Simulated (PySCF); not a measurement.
A species of formula C7H17OP has this rotational fingerprint, computed with PBE0/pcSseg-1 in PySCF (dipole) on a GFN2-xTB geometry, gas phase:

* Rotational constants: A = 3148, B = 565.8, C = 554.2 MHz
* Dipole components: |μa| = 0.20 D, |μb| = 1.13 D, |μc| = 3.64 D
* Inertial defect: -141.83 u·Å²
* κ: -0.99

Task: Which structure is it? (One computed conformer of each.)
A. `[CH3:1][CH2:2][CH2:3][CH2:4][P@:5]([CH3:6])(=[O:7])[CH2:8][CH3:9]` with C1–C2–C3–C4 180°, C2–C3–C4–P5 174°, C3–C4–P5–C6 72°, C4–P5–C8–C9 179°
B. `[CH3:1][CH2:2][C:3]([CH3:4])([CH3:5])[P:6]([CH3:7])[CH2:8][OH:9]` with C1–C2–C3–C4 179°, C2–C3–P6–C7 59°, C3–P6–C8–O9 65°, P6–C8–O9–H 56°
C. `[CH3:1][O:2][CH2:3][CH2:4][PH:5][CH2:6][CH:7]([CH3:8])[CH3:9]` with C1–O2–C3–C4 -174°, O2–C3–C4–P5 37°, C3–C4–P5–C6 180°, C4–P5–C6–C7 -179°, P5–C6–C7–C8 178°
D. `[CH3:1][CH2:2][P@:3]([CH3:4])(=[O:5])[C:6]([CH3:7])([CH3:8])[CH3:9]` with C1–C2–P3–C4 72°
E. `[CH3:1][CH2:2][CH2:3][P@H:4](=[O:5])[C:6]([CH3:7])([CH3:8])[CH3:9]` with C1–C2–C3–P4 -64°, C2–C3–P4–O5 -42°

Result: A. It is CCCC[P@](C)(=O)CC, a near-prolate asymmetric top, point group C1. The candidates at the same level (rigid rotor, commonest isotopes):

| SMILES | A (MHz) | B (MHz) | C (MHz) | μa (D) | μb (D) | μc (D) | Δ (u·Å²) | point group | rotor |
| --- | --- | --- | --- | --- | --- | --- | --- | --- | --- |
| COCCPCC(C)C | 3553 | 512.0 | 465.6 | 1.25 | 1.01 | 0.50 | -43.93 | C1 | near-prolate asymmetric top |
| CC[P@](C)(=O)C(C)(C)C | 1929 | 1022 | 974.4 | 0.82 | 1.28 | 3.43 | -237.96 | C1 | near-prolate asymmetric top |
| CCCC[P@](C)(=O)CC | 3148 | 565.8 | 554.2 | 0.20 | 1.13 | 3.64 | -141.83 | C1 | near-prolate asymmetric top |
| CCC[P@H](=O)C(C)(C)C | 2386 | 828.0 | 772.5 | 0.80 | 3.46 | 0.83 | -167.95 | C1 | near-prolate asymmetric top |
| CCC(C)(C)P(C)CO | 1741 | 1058 | 883.2 | 0.54 | 0.89 | 0.32 | -195.83 | C1 | asymmetric top |

`CC[P@](C)(=O)C(C)(C)C` has B 81 % too high; `CCC[P@H](=O)C(C)(C)C` has B 46 % too high; `CCC(C)(C)P(C)CO` has B 87 % too high; `COCCPCC(C)C` has C 16 % too low. No structure here is proved a minimum.

Run times: 5 timed runs behind this (PBE0/pcSseg-1 NMR shielding; inputs of 26 atoms) took 55 s to 3.7 min of wall time each (median 81 s), on one thread of various Arm Neoverse processors (where recorded). Some hosts were shared, so the times are rough.
